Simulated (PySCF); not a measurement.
C6H6N (doublet state).
Cartesian coordinates in Å at the GFN2-xTB level; atoms count from 1:
```xyz
13
C6H6N angstrom
N      4.0930   -0.1032   -0.7217
C      2.9122    0.1185   -0.4667
C      1.6696   -0.2537   -0.2766
C      0.4523   -0.2580   -0.0389
C     -0.8960   -0.6275    0.1724
C     -1.9861    0.3314   -0.2617
C     -1.7113    0.1458    1.1888
H      4.7740    0.6466   -0.7521
H     -1.1186   -1.6889    0.0815
H     -2.8832   -0.0967   -0.6826
H     -1.6784    1.2565   -0.7256
H     -2.4160   -0.4127    1.7858
H     -1.2159    0.9425    1.7226
```

The hyperfine couplings belong to this conformer and change with its torsions.

Identity: `[H]/N=[C]/C#CC1CC1` [radical].

Method used: PySCF, UKS B3LYP, pcH-1 on C H N, non-relativistic, mean-field spin-orbit, GIAO. Geometry: GFN2-xTB, one conformer, isolated molecule. Couplings are sensitive to structure, and on GFN2-xTB geometries they can be far from those on DFT ones. The SCF solution wasn't tested for stability.

Principal values of hyperfine tensors in MHz (contact and dipolar terms together), for some of the nuclei:

```csv
atom,isotope,A1,A2,A3,alike by the symmetry of this geometry
H8,1H,131.36,136.46,160.66,none
C2,13C,31.66,35.29,164.92,none
C4,13C,15.29,23.93,136.65,none
C3,13C,-49.28,-32.43,-6.74,none
N1,14N,10.24,12.92,43.97,none
C5,13C,-21.88,-21.00,-17.48,none
C7,13C,13.39,13.65,17.39,C6
H13,1H,-3.71,-2.13,2.78,H11
```

Q: Split each tensor into its isotropic and traceless parts, and turn a_iso into mT with g = 2.0003.

A: a_iso is a third of the trace, T = A − a_iso, and a(mT) = a(MHz)/(g × 13.996).

```csv
atom,a_iso (MHz),a_iso (mT),T1,T2,T3
H8,142.83,5.101,-11.47,-6.36,17.83
C2,77.29,2.761,-45.63,-42.00,87.63
C4,58.62,2.094,-43.33,-34.69,78.02
C3,-29.48,-1.053,-19.79,-2.94,22.74
N1,22.38,0.799,-12.13,-9.46,21.59
C5,-20.12,-0.719,-1.76,-0.88,2.64
C7,14.81,0.529,-1.42,-1.16,2.58
H13,-1.02,-0.036,-2.69,-1.11,3.80
```

Q: What spin density at the nucleus of C4 lies behind its contact coupling (g_N = 1.40482)?

A: a_FC = (2μ0/3) gₑ μB g_N μN ρ(0)/(2S·h) = 800.24 MHz × g_N × ρ(0)/(2S), with ρ in bohr⁻³. With a_FC = 58.62 MHz and 2S = 1, ρ(0) = 0.05215 bohr⁻³.

Q: H9 (1H, g_N = 5.58569) isn't in the table. Its spin density at the nucleus is 0.01493 bohr⁻³. What is its contact coupling?

A: By the same relation, a_FC = 66.7 MHz. Its full tensor has the principal values 63.81, 65.50, 70.91 MHz.

Q: Which nucleus of the table has the largest anisotropic coupling, and what is its form?

A: C2: -45.6, -42.0, 87.6 MHz, nearly axial, close to the ratio −1:−1:+2, the form that spin in one p orbital centred on that nucleus gives.

Q: What first-order splitting does H8 cause when the field lies along A1, A2 or A3 of its tensor (g taken as isotropic, no quadrupole term)?

A: 2 lines (I = 1/2), spaced by |A_i|/(g × 13.996): 4.69, 4.87, 5.74 mT along the axes of A1, A2 and A3.

Run time: the PySCF run behind this (13 atoms in its input) took 57 s of wall time on one thread of Intel Xeon at 2.7 GHz, with a peak memory of 0.89 GiB. The host was shared, so the time is rough.
